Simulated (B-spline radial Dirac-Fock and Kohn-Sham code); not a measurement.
**Auger decay of the 3s hole in Fl**

System: the free flerovium atom, [Rn] 5f14 6d10 7s2 7p2 (predicted ground configuration).

Model: independent-particle rates on relativistic LDA orbitals of the hole state (multipoles up to L = 3, Coulomb Auger matrix elements, transition energies from Dirac-Fock). Program: an atomic code on a B-spline grid. Kinetic energies are configuration averages from the vacuum level; the two-hole energies are estimated from single-hole states.

```csv
transition,kinetic energy (eV),width (meV),share (%)
M1-M3N1,71.96,818,3.8
M1-M2O4,146.0,282,1.3
M1-M2O5,181.0,330,1.5
M1-M3N2,328.3,973,4.5
M1-M4N1,882.5,603,2.8
M1-M3N3,1176.4,234,1.1
M1-M5N1,1362.2,770,3.6
M1-M3N4,1572.3,222,1.0
M1-M3N5,1707.8,709,3.3
M1-M4N3,1986.4,361,1.7
M1-M3N6,2228.9,3810,17.8
M1-M3N7,2269.8,4280,20.0
M1-M5N3,2466.3,331,1.5
M1-M3O1,2501.7,212,1.0
M1-M3O2,2619.8,254,1.2
M1-M5N4,2863.0,183,0.9
M1-M5N5,2999.9,226,1.1
M1-M4N6,3044.7,206,1.0
M1-M4N7,3081.3,229,1.1
M1-M3O6,3286.3,579,2.7
M1-M3O7,3294.2,641,3.0
M1-M5N6,3520.2,303,1.4
M1-M5N7,3562.6,381,1.8
M1-N1N5,6233.2,229,1.1
```

Coster-Kronig rates are the weakest part of this model and often come out 1.5 to 2.5 times too large. The listed channels hold 80 % of the non-radiative rate. Summed by principal shells, of 21.4 eV in all: MMN 70.4 %, MMO 16.2 %, MNN 6.8 %, MMP 2.9 %, MNO 2.8 %, MNP 0.4 %.

Values without a named source are computed, but for edge energies of neutral atoms, which are taken from tables.
